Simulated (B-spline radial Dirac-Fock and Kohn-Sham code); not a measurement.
Electron momentum distribution of Cm⁸³⁺: Compton profiles

System: Cm⁸³⁺, [Ne] 3s2 3p1.

Method: the impulse approximation on relativistic Hartree-Fock (Dirac-Fock) wave functions, averaged over the configuration. Computed with a B-spline atomic structure program. pz is in atomic units of momentum; subshell profiles are per electron, for a selection of subshells; open shells are spread over both j values by their weights.

| pz | J total | J 2p3/2 | J 3p1/2 | J 3p3/2 |
| --- | --- | --- | --- | --- |
| 0 | 0.2725 | 0.0142 | 0.0289 | 0.0318 |
| 0.87 | 0.2715 | 0.0142 | 0.0289 | 0.0318 |
| 1.3 | 0.2703 | 0.0142 | 0.0289 | 0.0318 |
| 1.8 | 0.2683 | 0.0142 | 0.0289 | 0.0318 |
| 2.6 | 0.2638 | 0.0142 | 0.0288 | 0.0317 |
| 3.7 | 0.2554 | 0.0142 | 0.0287 | 0.0315 |
| 5.3 | 0.2396 | 0.0142 | 0.0282 | 0.0308 |
| 7.6 | 0.2129 | 0.0141 | 0.0266 | 0.0283 |
| 11 | 0.1747 | 0.0139 | 0.0218 | 0.0216 |
| 16 | 0.1345 | 0.0129 | 0.0124 | 0.0103 |
| 22 | 0.1046 | 0.0110 | 0.00441 | 0.00321 |
| 32 | 0.06612 | 0.00709 | 0.00132 | 0.00178 |
| 46 | 0.03243 | 0.00303 | 0.00116 | 0.00122 |
| 66 | 0.01396 | 0.000794 | 0.000528 | 0.000355 |
| 95 | 0.005617 | 0.000133 | 0.000136 | 5.71e-05 |

J(0) = 0.2725. The 3s1/2 subshell gives the largest part, 36 %.

Mean momentum ⟨p⟩ by subshell (a.u.): 1s1/2 121, 2s1/2 43.7, 2p1/2 56.1, 2p3/2 44.1, 3s1/2 23.5, 3p1/2 27.7, 3p3/2 24.2.
